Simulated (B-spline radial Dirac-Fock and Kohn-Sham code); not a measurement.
Dipole and non-dipole photoemission parameters of Md 4d3/2

System: the free mendelevium atom in the configuration [Rn] 5f13 7s2; threshold 1099.7 eV (orbital energy of the model). The computed values come from an atomic code on a B-spline grid: Dirac-Hartree-Slater photoionisation with a Latter tail; cross sections with all multipoles, angular parameters from the dipole term and its interference with E2.

For linearly polarised light dσ/dΩ = σ/(4π) [1 + β P₂(cos θ) + (δ + γ cos²θ) sin θ cos φ], with θ from the polarisation vector and φ the angle between the beam and the projection of the electron momentum on the plane normal to the polarisation.

```
hν (eV)  σ (kb)       β       γ      δ
 1253.6     189  -0.301  -0.035  0.086
   1750     144   0.355   0.189  0.111
   2600    82.0   0.912   0.035  0.012
   2810    71.8   0.985  -0.006  0.010
   3340    52.2   1.122  -0.066  0.014
   4910    23.1   1.317   0.009  0.044
   6000    14.4   1.377   0.160  0.063
   6270    13.0   1.387   0.203  0.067
 8047.8    6.88   1.425   0.505  0.090
 9251.7       ?       ?       ?      ?
   9920    3.91   1.434   0.824  0.111
   9950    3.88   1.434   0.829  0.111
  10700    3.17   1.432   0.951  0.119
```

**Question.** Give the values at Ga Kα (9251.7 eV).

**Answer.** σ = 4.74 kb, β = 1.433, γ = 0.712, δ = 0.104.
